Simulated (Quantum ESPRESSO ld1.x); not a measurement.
All-electron atom: Cm in [Rn] 5f7 6d1 7s2. Method: Dirac Kohn-Sham, PBE, spin-unpolarised, spherical densities, point nucleus; open shells are shared between the two j in proportion to 2j + 1; speed of light set to 685.18 atomic units (5 times the physical value, a model run); computed with ld1.x of Quantum ESPRESSO 7.5.

Unscreened Slater integrals over Kohn-Sham orbitals (cm^-1). Large and small components are both included.

\begin{tabular}{lr}
integral & value \\ \hline
F0(7s1/2,7s1/2) & 44052 \\
F0(7s1/2,6d5/2) & 51244 \\
G2(7s1/2,6d5/2) & 14486 \\
F0(7s1/2,6d3/2) & 51277 \\
G2(7s1/2,6d3/2) & 14417 \\
F0(7s1/2,5f7/2) & 56807 \\
G3(7s1/2,5f7/2) & 1912.8 \\
F0(7s1/2,5f5/2) & 56810 \\
G3(7s1/2,5f5/2) & 1909.7 \\
F0(6d5/2,6d5/2) & 70070 \\
F2(6d5/2,6d5/2) & 35667 \\
F4(6d5/2,6d5/2) & 23252 \\
F0(6d5/2,6d3/2) & 70168 \\
F2(6d5/2,6d3/2) & 35723 \\
G2(6d5/2,6d3/2) & 35722 \\
G4(6d5/2,6d3/2) & 23290 \\
F0(6d5/2,5f7/2) & 90057 \\
F2(6d5/2,5f7/2) & 25788 \\
F4(6d5/2,5f7/2) & 12944 \\
G1(6d5/2,5f7/2) & 12297 \\
G3(6d5/2,5f7/2) & 9591.9 \\
G5(6d5/2,5f7/2) & 7327.1 \\
F0(6d5/2,5f5/2) & 90067 \\
F2(6d5/2,5f5/2) & 25763 \\
F4(6d5/2,5f5/2) & 12925 \\
G1(6d5/2,5f5/2) & 12255 \\
G3(6d5/2,5f5/2) & 9566.9 \\
G5(6d5/2,5f5/2) & 7309.8 \\
F0(6d3/2,6d3/2) & 70266 \\
F2(6d3/2,6d3/2) & 35779 \\
F0(6d3/2,5f7/2) & 90270 \\
F2(6d3/2,5f7/2) & 25916 \\
G3(6d3/2,5f7/2) & 9663.5 \\
G5(6d3/2,5f7/2) & 7380.2 \\
F0(6d3/2,5f5/2) & 90280 \\
F2(6d3/2,5f5/2) & 25892 \\
G1(6d3/2,5f5/2) & 12356 \\
G3(6d3/2,5f5/2) & 9638.5 \\
F0(5f7/2,5f7/2) & 178040 \\
F2(5f7/2,5f7/2) & 88810 \\
F4(5f7/2,5f7/2) & 58112 \\
F6(5f7/2,5f7/2) & 42714 \\
F0(5f7/2,5f5/2) & 178130 \\
F2(5f7/2,5f5/2) & 88858 \\
F4(5f7/2,5f5/2) & 58145 \\
G2(5f7/2,5f5/2) & 88854 \\
G4(5f7/2,5f5/2) & 58142 \\
G6(5f7/2,5f5/2) & 42737 \\
F0(5f5/2,5f5/2) & 178210 \\
F2(5f5/2,5f5/2) & 88906 \\
F4(5f5/2,5f5/2) & 58178 \\
\end{tabular}

Run time: the run behind this took 1 s of wall time on one thread (processor not recorded).
